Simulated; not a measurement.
All-electron atom: Cr III in [Ar] 3d4. Method: Dirac Kohn-Sham, PBE, spin-unpolarised, spherical densities, finite nucleus; open shells are shared between the two j in proportion to 2j + 1; Fermi nuclear charge, rms radius 3.6452 fm; computed with a radial shooting solver on a logarithmic mesh with Libxc functionals.

Unscreened Slater integrals over Kohn-Sham orbitals (cm^-1). Large and small components are both included.

F0(3d5/2,3d5/2): 165760
F2(3d5/2,3d5/2): 75760
F4(3d5/2,3d5/2): 46950
F0(3d5/2,3d3/2): 166050
F2(3d5/2,3d3/2): 75886
G2(3d5/2,3d3/2): 75844
G4(3d5/2,3d3/2): 47004
F0(3d5/2,3p3/2): 183520
F2(3d5/2,3p3/2): 85841
G1(3d5/2,3p3/2): 106830
G3(3d5/2,3p3/2): 64262
F0(3d5/2,3p1/2): 184240
G3(3d5/2,3p1/2): 64418
F0(3d3/2,3d3/2): 166330
F2(3d3/2,3d3/2): 76014
F0(3d3/2,3p3/2): 183880
F2(3d3/2,3p3/2): 86027
G1(3d3/2,3p3/2): 107030
G3(3d3/2,3p3/2): 64393
F0(3d3/2,3p1/2): 184590
G1(3d3/2,3p1/2): 107430
F0(3p3/2,3p3/2): 206930
F2(3p3/2,3p3/2): 103580
F0(3p3/2,3p1/2): 207860
G2(3p3/2,3p1/2): 103980
F0(3p1/2,3p1/2): 208800

Cost: the run behind this needed 0.11 s of wall time on one thread (processor not recorded).
